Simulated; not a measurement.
CNO, charge -1, singlet, geometry from GFN2-xTB (a state made from the parent by changing its charge) (a gas-phase anion, which may not be bound at this level). Base run: HF/def2-SV(P).

The input:
Input:
```yaml
crystal:
  periodic: [false, false, false]
  atoms:
    - {symbol: N, position_ang: [-0.00000000, -0.00000000, -1.24096110]}
    - {symbol: C, position_ang: [-0.00000000, -0.00000000, -0.07274307]}
    - {symbol: O, position_ang: [0.00000000, 0.00000000, 1.14039827]}
basis:
  gaussian:
    orbitals: def2-SV_P_.json
hamiltonian:
  xc: hf
total_charge: -1
```
The basis file holds def2-SV(P) in the JSON format of the Basis Set Exchange.

Each row names what was changed in the base input (with any setting that the change needs).

| change | E (Eh) |
|---|---|
| base | -167.06329 |
| functional = B2GP-PLYP | -167.78420 |
| functional = wB97M-V | -167.93122 |
| functional = SVWN5 | -166.66918 |
| functional = B2PLYP | -167.82746 |
| functional = blyp; dispersion = d4 | -167.95173 |
| functional = b3lyp5 | -167.89692 |
| functional = pbe0 | -167.79420 |
| functional = cam_b3lyp | -167.91111 |
| functional = wB97X | -167.93325 |
| functional = blyp; dispersion = d3bjatm | -167.95071 |
| functional = blyp | -167.94831 |
| functional = b3lyp | -167.97894 |

Absolute energies of different levels of theory aren't comparable as measures of quality.

A gas-phase anion may not be bound at this level; its values then depend on the basis.
